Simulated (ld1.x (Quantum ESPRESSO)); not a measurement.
**No (Z = 102): PAW pseudisation with LDA (PZ), scalar-relativistic reference atom.**

Input for ld1.x (Quantum ESPRESSO) 7.5:

```
&input
   title='No', zed=102., rel=1, dft='PZ', iswitch=3,
   config='[Rn] 5f13 6d1 7s1.5 7p0',
   nld=3, rlderiv=3.20, eminld=-7.0, emaxld=5.0, deld=0.02
 /
 &inputp
   pseudotype=3, lpaw=.true., tm=.true., lloc=-1, rcloc=2.05,
   nlcc=.true., new_core_ps=.true., rcore=1.20,
   which_augfun='BESSEL', rmatch_augfun=1.50,
   file_pseudopw='No.UPF', file_wfcaegen='ae.wfc', file_wfcncgen='nc.wfc', file_beta='beta', file_chi='chi', file_wfcusgen='us.wfc'
 /
6
6S  1  0   2.00   0.00  1.50  1.60  0.0
7S  2  0   1.50   0.00  1.50  1.60  0.0
6P  2  1   6.00   0.00  2.35  2.50  0.0
7P  3  1   0.00   0.00  2.35  2.50  0.0
6D  3  2   1.00   0.00  2.10  2.95  0.0
6D  3  2   0.00   0.85  2.10  2.95  0.0
 &test
   configts(1)='6s2 6p6 6d1 7s1.5 7p0'
 /
```

Command:

```bash
ld1.x < No.in > No.out
```

Output (shortened: banner, matrices, multipoles, cross overlaps and the repeated all-electron block are left out):

```
Program LD1 v.7.5
     --------------------------- All-electron run ----------------------------

     No
     scalar relativistic calculation

     atomic number is102.00
     dft =PZ   lsd =0 sic =0 latt =0  beta=0.20 tr2=1.0E-14
     Exchange-correlation= PZ
                           (   1   1   0   0   0   0   0)
     mesh =1299 r(mesh) =  99.48702 a.u. xmin = -7.00 dx = 0.01250
     1 Ry =  13.60569312 eV, c = 137.03599908

     n l     nl                  e(Ry)          e(Ha)          e(eV)
     1 0     1S 1( 2.00)    -11052.3433     -5526.1717   -150374.7913
     2 0     2S 1( 2.00)     -2153.8075     -1076.9037    -29304.0436
     2 1     2P 1( 6.00)     -1709.4387      -854.7194    -23258.0984
     3 0     3S 1( 2.00)      -561.2427      -280.6213     -7636.0958
     3 1     3P 1( 6.00)      -440.9163      -220.4581     -5998.9713
     4 0     4S 1( 2.00)      -151.4439       -75.7219     -2060.4992
     4 1     4P 1( 6.00)      -112.3890       -56.1945     -1529.1297
     3 2     3D 1(10.00)      -354.0320      -177.0160     -4816.8503
     5 0     5S 1( 2.00)       -35.5618       -17.7809      -483.8424
     5 1     5P 1( 6.00)       -22.9244       -11.4622      -311.9020
     4 2     4D 1(10.00)       -79.3012       -39.6506     -1078.9481
     6 0     6S 1( 2.00)        -5.3078        -2.6539       -72.2156
     5 2     5D 1(10.00)       -11.4587        -5.7293      -155.9031
     4 3     4F 1(14.00)       -46.2466       -23.1233      -629.2176
     6 1     6P 1( 6.00)        -2.4035        -1.2017       -32.7012
     5 3     5F 1(13.00)        -1.0585        -0.5293       -14.4017
     6 2     6D 1( 1.00)        -0.3307        -0.1653        -4.4990
     7 0     7S 1( 1.50)        -0.5940        -0.2970        -8.0812
     7 1     7P 1( 0.00)        -0.2470        -0.1235        -3.3613

     final scf error:  1.6E-15 reached in  31 iterations

     Etot =  -73148.943365 Ry,  -36574.471683 Ha, -995242.075702 eV

     Ekin =   91011.391881 Ry,   45505.695940 Ha, 1238273.068623 eV
     Encl = -189806.331662 Ry,  -94903.165831 Ha,-2582446.701399 eV
     Eh   =   26754.897425 Ry,   13377.448713 Ha,  364018.923903 eV
     Exc  =   -1108.901009 Ry,    -554.450504 Ha,  -15087.366828 eV

     normalization and overlap integrals

     s(1S/1S) =  1.000000  <r> =   0.0116  <r2> =    0.0002  r(max) =   0.0066
     s(2S/2S) =  1.000000  <r> =   0.0486  <r2> =    0.0028  r(max) =   0.0408
     s(2P/2P) =  1.000000  <r> =   0.0469  <r2> =    0.0027  r(max) =   0.0360
     s(3S/3S) =  1.000000  <r> =   0.1259  <r2> =    0.0182  r(max) =   0.1165
     s(3P/3P) =  1.000000  <r> =   0.1329  <r2> =    0.0205  r(max) =   0.1225
     s(4S/4S) =  1.000000  <r> =   0.2699  <r2> =    0.0822  r(max) =   0.2592
     s(4P/4P) =  1.000000  <r> =   0.2962  <r2> =    0.0995  r(max) =   0.2830
     s(3D/3D) =  1.000000  <r> =   0.1216  <r2> =    0.0173  r(max) =   0.1003
     s(5S/5S) =  1.000000  <r> =   0.5441  <r2> =    0.3310  r(max) =   0.5221
     s(5P/5P) =  1.000000  <r> =   0.6206  <r2> =    0.4324  r(max) =   0.5916
     s(4D/4D) =  1.000000  <r> =   0.3058  <r2> =    0.1074  r(max) =   0.2830
     s(6S/6S) =  1.000000  <r> =   1.1921  <r2> =    1.5891  r(max) =   1.0915
     s(5D/5D) =  1.000000  <r> =   0.7146  <r2> =    0.5799  r(max) =   0.6538
     s(4F/4F) =  1.000000  <r> =   0.2946  <r2> =    0.1006  r(max) =   0.2405
     s(6P/6P) =  1.000000  <r> =   1.5314  <r2> =    2.6500  r(max) =   1.3331
     s(5F/5F) =  1.000000  <r> =   1.0194  <r2> =    1.2731  r(max) =   0.7788
     s(6D/6D) =  1.000000  <r> =   2.9161  <r2> =   10.2875  r(max) =   2.0908
     s(7S/7S) =  1.000000  <r> =   3.3552  <r2> =   12.7073  r(max) =   2.8577
     s(7P/7P) =  1.000000  <r> =   4.9633  <r2> =   27.9496  r(max) =   4.2103

     ------------------------ End of All-electron run ------------------------

     --------------------- Generating PAW atomic setup --------------------

      Generating local potential from pseudized AE potential:
      Matching radius rcloc =   2.0500

      Local pseudo, rcloc= 2.065 Estimated cut-off energy=     5.80 Ry

      Computing core charge for nlcc:

       r > 1.21 : true rho core
      Core charge pseudized with two Bessel functions
      Integrated core pseudo-charge :  28.35
      Wfc-us  6S rcutus= 1.608  Estimated cut-off energy=    20.51 Ry
      Wfc-us  7S rcutus= 1.608  Estimated cut-off energy=    37.63 Ry
      Wfc-us  6P rcutus= 2.522  Estimated cut-off energy=    13.59 Ry
      Wfc-us  7P rcutus= 2.522  Estimated cut-off energy=    25.26 Ry
      Wfc-us  6D rcutus= 2.930  Estimated cut-off energy=    13.29 Ry
      Wfc-us  6D rcutus= 2.930  Estimated cut-off energy=    22.28 Ry

     Required augmentation: BESSEL   radius:    1.500000
     Suggested rho cutoff for augmentation:  43.51 Ry

     Estimated PAW energy =-1171.611479 Ryd

     ------------------- End of pseudopotential generation -------------------

     Computing logarithmic derivative in   3.21812
     Computing logarithmic derivative in   3.21812
     Computing the partial wave expansion
     R is outside the sphere for l=    0 j= 0.00
     R is outside the sphere for l=    0 j= 0.00
     R is outside the sphere for l=    1 j= 0.00
     R is outside the sphere for l=    1 j= 0.00
     R is outside the sphere for l=    2 j= 0.00
     R is outside the sphere for l=    2 j= 0.00

     ---------------------- Testing the pseudopotential ----------------------

     No
     scalar relativistic calculation

     atomic number is102.00   valence charge is 11.00
     dft = SLA  PZ   NOGX NOGC   lsd =0 sic =0 latt =0  beta=0.20 tr2=1.0E-14
     mesh =1299 r(mesh) =  99.48702 xmin = -7.00 dx = 0.01250

     n l     nl             e AE (Ry)        e PS (Ry)    De AE-PS (Ry)
     1 0     6S   1( 2.00)       -5.30775       -5.30776        0.00001
     2 1     6P   1( 6.00)       -2.40350       -2.40348       -0.00001
     3 2     6D   1( 1.00)       -0.33067       -0.33066       -0.00001
     2 0     7S   1( 1.50)       -0.59396       -0.59395       -0.00001
     3 1     7P   1( 0.00)       -0.24705       -0.24704       -0.00001

     eps = 8.9E-15  iter =  7

     Etot =  -73148.943365 Ry,  -36574.471683 Ha, -995242.075702 eV
     Etotps = -1171.611470 Ry,    -585.805735 Ha,  -15940.586118 eV

     Ekin =     214.007281 Ry,     107.003641 Ha,    2911.717393 eV
     Encl =    -332.665133 Ry,    -166.332566 Ha,   -4526.139709 eV
     Ehrt =      55.947285 Ry,      27.973643 Ha,     761.201594 eV
     Ecxc =   -1108.900903 Ry,    -554.450452 Ha,  -15087.365396 eV
     (Ecc =     -71.081297 Ry,     -35.540648 Ha,    -967.110313 eV)

     ---------------------- End of pseudopotential test ----------------------
```

The ghost test of this file was not conclusive. Its overlap operator is not positive definite in a basis up to 400 Ry (lowest eigenvalue p -0.18), so the file is unfit for use: the generalised eigenproblem breaks down once the basis is large enough, and its test numbers describe a broken file.

Generation and configuration tests took about 3 s on one core of a shared server CPU.
